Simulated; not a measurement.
The numbers below are computed, except where a source is named.
Neutral darmstadtium, configuration [Rn] 5f14 6d9 7s1 (a chosen configuration; the ground configuration is not known).

Code: a radial shooting solver on a logarithmic mesh with Libxc functionals. Model: scalar-relativistic Kohn-Sham, exchange-only LDA, spin-polarised, spherical densities, point nucleus; open shells are filled with parallel spins first (spin-orbit coupling, left out, can overturn this in heavy ions).

Energy parts (eV):
total: -1218196.68
kinetic: 1613087.59
electron-nucleus: -3250232.42
Hartree: 436026.96
exchange: -17078.81

Orbitals (lengths in bohr, moments of r in powers of bohr; <r^-3> diverges for s and p1/2; r(90%) holds 90 % of the orbital's charge):
orbital  occ.  eigenvalue (eV)  <r^-3>      <r^2>  r(90%)
1s up       1        -184092.9       -  0.0001481  0.0192
1s down     1        -184092.8       -  0.0001481  0.0192
2s up       1        -37145.23       -   0.002162  0.0671
2s down     1        -37145.20       -   0.002162  0.0671
2p up       3        -28073.40  106600   0.002234  0.0701
2p down     3        -28073.37  106600   0.002234  0.0701
3s up       1        -9890.600       -    0.01408   0.163
3s down     1        -9890.580       -    0.01408   0.163
3p up       3        -7469.367   27840    0.01681   0.180
3p down     3        -7469.347   27840    0.01681   0.180
3d up       5        -5982.188    2503    0.01432   0.171
3d down     5        -5982.162    2503    0.01432   0.171
4s up       1        -2787.204       -    0.06305   0.338
4s down     1        -2787.171       -    0.06305   0.338
4p up       3        -2005.344    8013    0.07968   0.382
4p down     3        -2005.310    8013    0.07967   0.382
4d up       5        -1439.575   677.4    0.08592   0.402
4d down     5        -1439.537   677.4    0.08592   0.402
4f up       7        -905.6837   158.8    0.07811   0.396
4f down     7        -905.6485   158.8    0.07811   0.396
5s up       1        -703.9820       -     0.2448   0.658
5s down     1        -703.9154       -     0.2448   0.658
5p up       3        -445.1741    2264     0.3296   0.767
5p down     3        -445.1052    2264     0.3295   0.767
5d up       5        -241.1107   167.1     0.4272   0.885
5d down     5        -241.0280   167.2     0.4270   0.885
5f up       7         -54.3398   27.22     0.6639    1.14
5f down     7         -54.1842   27.27     0.6616    1.14
6s up       1        -118.6032       -      1.050    1.37
6s down     1        -118.3116       -      1.048    1.37
6p up       3         -51.8862   421.8      1.703    1.76
6p down     3         -51.3186   425.6      1.690    1.76
6d up       5          -5.1862   14.66      4.608    3.07
6d down     4          -4.1434   15.01      4.624    3.08
7s up       1          -7.8191       -      7.954    3.91
7s down     0          -6.6095       -      8.242    4.00

The highest occupied level is 6d down at -4.143 eV. The configuration is held as typed, so some empty levels lie below it. Spin moment in Bohr magnetons: 2. The density falls to 0.001 e/bohr^3 at r = 4.47 bohr.

Cost: the run behind this took 0.44 s of wall time on one thread (processor not recorded).
